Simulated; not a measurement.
At66+, 19 electrons, occupied as [Ar] 3d1.

All-electron calculation, scalar-relativistic Kohn-Sham, PBE, spin-polarised, spherical densities, finite nucleus; open shells are filled with parallel spins first (spin-orbit coupling, left out, can overturn this in heavy ions); Fermi nuclear charge, rms radius 5.5391 fm. Program: a radial shooting solver on a logarithmic mesh with Libxc functionals.

Energy parts (eV):
part                       energy
total                  -489504.41
kinetic                 575144.47
electron-nucleus      -1110142.31
Hartree                  51436.84
exchange-correlation     -5943.41

Orbitals (lengths in bohr, moments of r in powers of bohr; <r^-3> diverges for s and p1/2; r(90%) holds 90 % of the orbital's charge):
orbital  occ.  eigenvalue (eV)  <r^-3>  r(90%)      <r^2>
1s up       1        -101117.8       -  0.0281  0.0003252
1s down     1        -101117.7       -  0.0281  0.0003252
2s up       1        -22511.52       -  0.0993   0.004835
2s down     1        -22504.64       -  0.0992   0.004832
2p up       3        -19940.26   34690  0.0950   0.004149
2p down     3        -19934.60   34710  0.0950   0.004147
3s up       1        -8755.281       -   0.228    0.02805
3s down     1        -8747.080       -   0.229    0.02807
3p up       3        -8010.249    9478   0.233    0.02840
3p down     3        -8002.065    9460   0.233    0.02843
3d up       1        -7414.394    1157   0.212    0.02241
3d down     0        -7403.796    1156   0.213    0.02245
4s up       0        -4571.100       -   0.418    0.09921
4s down     0        -4568.072       -   0.419    0.09930
4p up       0        -4273.648    3702   0.431     0.1039
4p down     0        -4270.660    3697   0.431     0.1040

The highest occupied level is 3d up at -7414.4 eV. Summed over all electrons, <r^2> = 0.2842 bohr^2, which gives a Langevin (diamagnetic) susceptibility term of -0.225 x 10^-6 cm^3/mol. Spin moment in Bohr magnetons: 1. The spin density at the nucleus is -40.7 e/bohr^3 (1s -6.3, 2s -138.5, 3s 104.1). For comparison, the ionisation energy in NIST's Atomic Spectra Database is 7570 eV (theoretical). In exact Kohn-Sham theory the highest level is minus the ionisation energy, but local and semilocal functionals leave it too shallow, through self-interaction and a potential that decays too fast; potentials with the right tail come closer.

The run behind this took 0.12 s (wall time) on one thread (processor not recorded).
